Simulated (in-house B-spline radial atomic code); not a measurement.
# Neutral phosphorus: [Ne] 3s2 3p3

Level of theory: non-relativistic PBE0, spin-polarised, spherical fractional occupations, point nucleus; calculated with a radial B-spline atomic code at the basis-set limit.

Screening seen three ways: the hydrogenic charge with the same mean radius, Z_r = [3n² - l(l+1)]/(2<r>), the one with the same energy, Z_e = n√(-2ε), and Slater's rules. Values are occupation-weighted means over spin.

```tsv
shell	electrons	ε (eV)	<r> (bohr)	Z_r	Z_e	Slater
1s	2	-2102	0.1039	14.43	12.43	14.70
2s	2	-180.76	0.52	11.54	7.29	10.85
2p	6	-129.99	0.4851	10.31	6.18	10.85
3s	2	-15.02	1.909	7.07	3.15	4.80
3p	3	-7.5331	2.317	5.40	2.23	4.80
```

The least bound orbital is 3p up at -7.533 eV, and it is also the most diffuse (<r> = 2.317 bohr).

The density falls to 0.001 bohr⁻³ at 4.209 bohr; Σ<r²> = 30.104 bohr² gives, by the non-relativistic formula and without the paramagnetism of open shells, a Langevin diamagnetic susceptibility of -23.84×10⁻⁶ cm³/mol.

The run behind this needed 0.27 s on one thread (processor not recorded).
